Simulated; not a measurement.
Results of a calculation; reference values are marked as such.
Species: I+. Configuration: [Kr] 4d9.75 5s2 5p4 5d0.25 (fractional occupations, a model configuration).

Code: a radial shooting solver on a logarithmic mesh with Libxc functionals. Model: scalar-relativistic Kohn-Sham, r2SCAN, spin-polarised, spherical densities, finite nucleus; open shells are filled with parallel spins first (spin-orbit coupling, left out, can overturn this in heavy ions); meta-GGA in the generalised Kohn-Sham scheme; Fermi nuclear charge, rms radius 4.75 fm.

Energy parts (hartree):
part                        energy
total                  -7116.19641
kinetic                 7469.56335
electron-nucleus      -17194.69311
Hartree                 2790.09942
exchange-correlation    -181.16607

Orbitals (lengths in bohr, moments of r in powers of bohr; r(max) is where P^2 peaks; r(90%) holds 90 % of the orbital's charge):
\begin{tabular}{lrrrrrr}
orbital & occ. & eigenvalue (hartree) & r(90%) & r(max) & <r^4> & <r^2> \\ \hline
1s up & 1 & -1214.733 & 0.0490 & 0.01754 & 2.647e-06 & 0.001005 \\
1s down & 1 & -1214.729 & 0.0490 & 0.01754 & 2.647e-06 & 0.001005 \\
2s up & 1 & -188.7114 & 0.181 & 0.09906 & 0.0004506 & 0.01619 \\
2s down & 1 & -188.7060 & 0.181 & 0.09906 & 0.0004505 & 0.01619 \\
2p up & 3 & -169.3112 & 0.167 & 0.07950 & 0.0003263 & 0.01283 \\
2p down & 3 & -169.3048 & 0.167 & 0.07950 & 0.0003263 & 0.01283 \\
3s up & 1 & -38.71205 & 0.460 & 0.2852 & 0.01919 & 0.1123 \\
3s down & 1 & -38.70891 & 0.460 & 0.2852 & 0.01918 & 0.1123 \\
3p up & 3 & -32.38433 & 0.467 & 0.2791 & 0.02022 & 0.1127 \\
3p down & 3 & -32.37983 & 0.467 & 0.2791 & 0.02021 & 0.1127 \\
3d up & 5 & -22.92367 & 0.453 & 0.2321 & 0.01775 & 0.09854 \\
3d down & 5 & -22.91706 & 0.453 & 0.2321 & 0.01774 & 0.09853 \\
4s up & 1 & -7.26491 & 1.07 & 0.6806 & 0.5611 & 0.6179 \\
4s down & 1 & -7.24477 & 1.07 & 0.6808 & 0.5613 & 0.6183 \\
4p up & 3 & -5.26785 & 1.15 & 0.7145 & 0.7722 & 0.7122 \\
4p down & 3 & -5.24856 & 1.15 & 0.7148 & 0.7694 & 0.7120 \\
4d up & 5 & -2.34338 & 1.40 & 0.7759 & 1.666 & 0.9839 \\
4d down & 4.75 & -2.32155 & 1.39 & 0.7761 & 1.623 & 0.9752 \\
5s up & 1 & -1.06414 & 2.78 & 1.688 & 25.55 & 4.127 \\
5s down & 1 & -0.98646 & 2.78 & 1.681 & 25.86 & 4.130 \\
5p up & 3 & -0.64071 & 3.33 & 1.957 & 52.84 & 5.834 \\
5p down & 1 & -0.56338 & 3.38 & 1.952 & 56.30 & 5.961 \\
5d up & 0.25 & -0.16111 & 6.22 & 2.951 & 632.1 & 18.42 \\
6s up & 0 & -0.19040 & 7.54 & 4.639 & 1376 & 30.32 \\
\end{tabular}

The highest occupied level is 5d up at -4.384 eV. The configuration is held as typed, so some empty levels lie below it. The density falls to 0.001 e/bohr^3 at r = 4.24 bohr. Summed over all electrons, <r^2> = 53.38 bohr^2, which gives a Langevin (diamagnetic) susceptibility term of -42.3 x 10^-6 cm^3/mol. The electron density at the nucleus is 2.569e+05 e/bohr^3 (large components only). The spin density at the nucleus is -0.934 e/bohr^3 (1s -0.500, 2s -0.153, 3s 0.532, 4s 0.955, 5s -1.769). Spin moment in Bohr magnetons: 2.5.

The run behind this took 0.29 s (wall time) on one thread (processor not recorded).
